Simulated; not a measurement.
The numbers below are computed, except where a source is named.
All-electron atom: U+ in [Rn] 5f3 7s2.

Code: a radial shooting solver on a logarithmic mesh with Libxc functionals. Model: Dirac Kohn-Sham, BLYP, spin-unpolarised, spherical densities, finite nucleus; open shells fill j = l - 1/2 first; Fermi nuclear charge, rms radius 5.8571 fm.

Energy parts (eV):
part                       energy
total                  -763715.00
kinetic                 933867.44
electron-nucleus      -1968843.91
Hartree                 284308.86
exchange-correlation    -13047.39

Orbitals (lengths in bohr, moments of r in powers of bohr):
| orbital | occ. | eigenvalue (eV) | <1/r> |
|---|---|---|---|
| 1s1/2 | 2 | -115661.7 | 122.4 |
| 2s1/2 | 2 | -21608.86 | 30.96 |
| 2p1/2 | 2 | -20860.64 | 30.95 |
| 2p3/2 | 4 | -17033.02 | 22.79 |
| 3s1/2 | 2 | -5459.539 | 11.27 |
| 3p1/2 | 2 | -5114.056 | 11.19 |
| 3p3/2 | 4 | -4232.247 | 9.030 |
| 3d3/2 | 4 | -3676.229 | 8.934 |
| 3d5/2 | 6 | -3497.239 | 8.498 |
| 4s1/2 | 2 | -1395.542 | 4.831 |
| 4p1/2 | 2 | -1238.892 | 4.725 |
| 4p3/2 | 4 | -1008.999 | 3.982 |
| 4d3/2 | 4 | -757.1183 | 3.802 |
| 4d5/2 | 6 | -714.8242 | 3.649 |
| 4f5/2 | 6 | -383.8249 | 3.382 |
| 4f7/2 | 8 | -372.8091 | 3.325 |
| 5s1/2 | 2 | -315.0585 | 2.143 |
| 5p1/2 | 2 | -254.1031 | 2.032 |
| 5p3/2 | 4 | -199.7142 | 1.757 |
| 5d3/2 | 4 | -110.0710 | 1.533 |
| 5d5/2 | 6 | -102.0157 | 1.476 |
| 6s1/2 | 2 | -54.5506 | 0.9036 |
| 6p1/2 | 2 | -36.9121 | 0.8001 |
| 6p3/2 | 4 | -27.9649 | 0.6859 |
| 5f5/2 | 3 | -10.5844 | 0.9264 |
| 7s1/2 | 2 | -9.7853 | 0.3399 |
| 5f7/2 | 0 | -9.7457 | 0.9004 |

The highest occupied level is 7s1/2 at -9.785 eV. The density falls to 0.001 e/bohr^3 at r = 4.99 bohr. Summed over all electrons, <r^2> = 84.16 bohr^2, which gives a Langevin (diamagnetic) susceptibility term of -66.7 x 10^-6 cm^3/mol. The electron density at the nucleus is 6.137e+06 e/bohr^3. For comparison, the ionisation energy in NIST's Atomic Spectra Database is 11.6 eV (measured). In exact Kohn-Sham theory the highest level is minus the ionisation energy, but local and semilocal functionals leave it too shallow, through self-interaction and a potential that decays too fast; potentials with the right tail come closer.

Beside tabulated values, note that spin-unpolarised runs miss the spin-polarisation part of the exchange energy of open shells.

Cost: the run behind this took 0.25 s on one thread (processor not recorded).
